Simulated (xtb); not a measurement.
xtb input (GFN2-xTB):

```bash
xtb mol.xyz --gfn 2 --ohess tight --chrg -1 --uhf 0
```
mol.xyz:
```
3

Sb     0.06069079    -0.04130443     0.80030632
H     -0.02073113    -1.22054157    -0.45115631
H     -0.04597135     1.21236440    -0.44498944
```

Output:

```
           -------------------------------------------------
          |                Calculation Setup                |
           -------------------------------------------------

           -------------------------------------------------
          |                 G F N 2 - x T B                 |
           -------------------------------------------------

        Reference                      10.1021/acs.jctc.8b01176
      * Hamiltonian:
        H0-scaling (s, p, d)           1.850000    2.230000    2.230000
        zeta-weighting                 0.500000
      * Dispersion:
        s8                             2.700000
        a1                             0.520000
        a2                             5.000000
        s9                             5.000000
      * Repulsion:
        kExp                           1.500000    1.000000
        rExp                           1.000000
      * Coulomb:
        alpha                          2.000000
        third order                    shell-resolved
        anisotropic                    true
        a3                             3.000000
        a5                             4.000000
        cn-shift                       1.200000
        cn-exp                         4.000000
        max-rad                        5.000000

          ...................................................
          :                      SETUP                      :
          :.................................................:
          :  # basis functions                  12          :
          :  # atomic orbitals                  11          :
          :  # shells                            5          :
          :  # electrons                         8          :
          :  max. iterations                   250          :
          :  Hamiltonian                  GFN2-xTB          :
          :  restarted?                      false          :
          :  GBSA solvation                  false          :
          :  PC potential                    false          :
          :  electronic temp.          300.0000000     K    :
          :  accuracy                    1.0000000          :
          :  -> integral cutoff          0.2500000E+02      :
          :  -> integral neglect         0.1000000E-07      :
          :  -> SCF convergence          0.1000000E-05 Eh   :
          :  -> wf. convergence          0.1000000E-03 e    :
          :  Broyden damping             0.4000000          :
          :  net charge                         -1          :
          :  unpaired electrons                  0          :
          ...................................................

 iter      E             dE          RMSdq      gap      omega  full diag
   1     -3.2550425 -0.325504E+01  0.318E+01    2.42       0.0  T
   2     -3.3599600 -0.104918E+00  0.108E+01    2.80       1.0  T
   3     -3.3646807 -0.472072E-02  0.297E+00    2.97       1.0  T
   4     -3.3657472 -0.106644E-02  0.117E+00    3.02       1.0  T
   5     -3.3661497 -0.402490E-03  0.851E-01    3.06       1.0  T
   6     -3.3663898 -0.240145E-03  0.208E-01    3.10       1.0  T
[...]
   full:        0.004       0.031       0.060       0.172
molecular quadrupole (traceless):
                xx          xy          yy          xz          yz          zz
 q only:       -3.406      -0.105       6.818      -0.001       0.033      -3.412
Molecule has the following symmetry elements: (i) (Cinf) (C2) 2*(sigma)
It seems to be the Dinfh point group
  q+dip:       -4.487      -0.139       8.980      -0.001       0.045      -4.494
   full:       -3.372      -0.104       6.751      -0.001       0.033      -3.378

           -------------------------------------------------
          |                Geometry Summary                 |
           -------------------------------------------------

      molecular mass/u    :      123.7756652
   center of mass at/Å    :       -0.0019942      -0.0165508      -0.0318231
  moments of inertia/u·Å² :        0.7198320E-07   0.4630860E+01   0.4630860E+01
rotational constants/cm⁻¹ :        0.2341884E+09   0.3640281E+01   0.3640281E+01

 * 2 selected distances

     #   Z          #   Z                                           value/Å
     1  51 Sb       2   1 H                                       1.5155609 (min)
     1  51 Sb       3   1 H                                       1.5157348 (max)

 * 1 distinct bonds (by element types)

   Z      Z             #   av. dist./Å        max./Å        min./Å
   1 H   51 Sb          2     1.5156478     1.5157348     1.5155609

           -------------------------------------------------
          |               Frequency Printout                |
           -------------------------------------------------
 vibrational frequencies (cm⁻¹)
eigval :        0.00     0.00     0.00     0.00     0.00   796.69
eigval :      796.71  2588.70  2673.25
 reduced masses (amu)
   1:  1.01   2:  1.01   3:119.79   4:119.79   5:119.79   6:  2.97   7:  2.97   8:  1.01
   9:  2.97
 IR intensities (km·mol⁻¹)
   1:  0.00   2:  0.00   3:  7.88   4:  7.88   5:  7.88   6:868.16   7:868.14   8:  0.00
   9: 31.06
 Raman intensities (Ä⁴*amu⁻¹)
   1:  0.00   2:  0.00   3:  0.00   4:  0.00   5:  0.00   6:  0.00   7:  0.00   8:  0.00
   9:  0.00
 output can be read by thermo (or use thermo option).
 writing <g98.out> molden fake output.
 recommended (thermochemical) frequency scaling factor: 1.0
           -------------------------------------------------
          |             Thermodynamic Functions             |
           -------------------------------------------------

din symmetry found (for desy threshold:  0.10E+00) used in thermo

          ...................................................
          :                      SETUP                      :
          :.................................................:
          :  # frequencies                           4      :
          :  # imaginary freq.                       0      :
          :  linear?                              true      :
          :  only rotor calc.                    false      :
          :  symmetry                              din      :
          :  rotational number                       2      :
          :  scaling factor                  1.0000000      :
          :  rotor cutoff                   50.0000000 cm⁻¹ :
          :  imag. cutoff                  -20.0000000 cm⁻¹ :
          :.................................................:

    mode    ω/cm⁻¹     T·S(HO)/kcal·mol⁻¹    T·S(FR)/kcal·mol⁻¹   T·S(vib)
   ------------------------------------------------------------------------
   ------------------------------------------------------------------------

   temp. (K)  partition function   enthalpy   heat capacity  entropy
                                   cal/mol     cal/K/mol   cal/K/mol   J/K/mol
 298.15  VIB   1.04                   99.649      1.314      0.420
         ROT   28.5                  592.502      1.987      8.642
         INT   29.7                  692.150      3.302      9.062
         TR   0.133E+28             1481.254      4.968     40.336
         TOT                        2173.4041     8.2698    49.3975   206.6791

       T/K    H(0)-H(T)+PV         H(T)/Eh          T*S/Eh         G(T)/Eh
   ------------------------------------------------------------------------
    298.15    0.346354E-02    0.190812E-01    0.234703E-01   -0.438919E-02
   ------------------------------------------------------------------------

         :::::::::::::::::::::::::::::::::::::::::::::::::::::
Note: The following floating-point exceptions are signalling: IEEE_DENORMAL
normal termination of xtb
         ::                  THERMODYNAMIC                  ::
         :::::::::::::::::::::::::::::::::::::::::::::::::::::
         :: total free energy          -3.521866207174 Eh   ::
         ::.................................................::
         :: total energy               -3.517477022174 Eh   ::
         :: zero point energy           0.015617619654 Eh   ::
         :: G(RRHO) w/o ZPVE           -0.020006804654 Eh   ::
         :: G(RRHO) contrib.           -0.004389185000 Eh   ::
         :::::::::::::::::::::::::::::::::::::::::::::::::::::

optimized geometry written to: xtbopt.xyz

           -------------------------------------------------
          | TOTAL ENERGY               -3.517477022174 Eh   |
          | TOTAL ENTHALPY             -3.498395862576 Eh   |
          | TOTAL FREE ENERGY          -3.521866207174 Eh   |
          | GRADIENT NORM               0.000119063743 Eh/α |
          | HOMO-LUMO GAP               7.856651167710 eV   |
           -------------------------------------------------

------------------------------------------------------------------------
------------------------------------------------------------------------
 total:
 SCF:
 ANC optimizer:
 analytical hessian:
```

Note: GFN2-xTB takes the bent starting geometry to a linear minimum. This is a failure of the method: SbH₂⁻, like the isoelectronic H₂Te, is strongly bent. The energy, gap, frequencies and thermochemistry printed after the optimisation belong to the linear structure and do not describe the real anion.
